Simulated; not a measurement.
The gradient vanishes at this geometry of C2H8GaN.

```xyz
12

C     -0.6436    -1.2538     0.0851
C     -0.8047     1.1463    -0.1786
Ga     1.9033     0.1413     0.1229
N      0.0730     0.0054     0.0046
H     -1.3577    -1.2616     0.9319
H     -1.2303    -1.4469    -0.8344
H      0.0563    -2.0895     0.2233
H     -0.2234     2.0770    -0.2344
H     -1.3982     1.0569    -1.1096
H     -1.5259     1.2425     0.6566
H      2.6701    -1.2130     0.3204
H      2.4813     1.5955     0.0122
```
Charge 0, spin multiplicity 1.

Task: Minimum or saddle, according to PBE/def2-TZVP, restricted?

Result: Minimum. Vibrational wavenumbers (cm⁻¹): 182, 224, 235, 283, 296, 314, 492, 549, 551, 692, 980, 1047, 1077, 1120, 1178, 1251, 1390, 1412, 1421, 1429, 1448, 1468, 1931, 1946, 2890, 2896, 2920, 2930, 3033, 3034. Another start of this set ends 121.1 kJ/mol lower at this level ([CH3][Ga]([CH3])[NH2]; C2v).
